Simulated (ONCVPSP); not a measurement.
PBE ONCV dataset for selenium (Se), scalar-relativistic all-electron reference.

ONCVPSP 4.0.1 input, shortened (lines: element, Z, core and valence counts, functional; n l f; lmax; l rc ep ncon nbas qcut; lloc lpopt rc5 dvloc0; l nproj debl; icmod fcfact rcfact), PBE, scalar-relativistic:

```
  Se 34.00    6    2        4      upf
    1    0    2.00
    2    0    2.00
    2    1    6.00
    3    0    2.00
    3    1    6.00
    3    2   10.00
    4    0    2.00
    4    1    4.00
    2
    0    1.60    0.00    4    7    3.40
    1    1.35    0.00    4    6    7.10
    2    1.25    0.06    5   10    8.60
    4    3    0.85    4.00
    0    1    1.40
    1    3    1.00
    2    2    0.70
    1    0.75    0.00
```

All-electron outer shells of the reference configuration (PBE, scalar-relativistic, ld1.x):

```tsv
shell	level (eV)	outermost node (bohr)	outermost maximum (bohr)
3p	-152.98	0.21	0.50
3d	-53.12	–	0.45
4s	-17.29	0.70	1.51
4p	-6.51	0.74	1.82
```

(1) Does this generation succeed?

Answers

(1) No. ONCVPSP 4.0.1 stopped with "optimize: ERROR ps0norm > uunorm, code will stop": the continuity conditions at rc already need more norm inside rc than the all-electron wave has, so norm conservation cannot be met. It happened in the d channel.

The ONCVPSP run behind this lasted 1.4 s of wall time on one thread (processor not recorded).
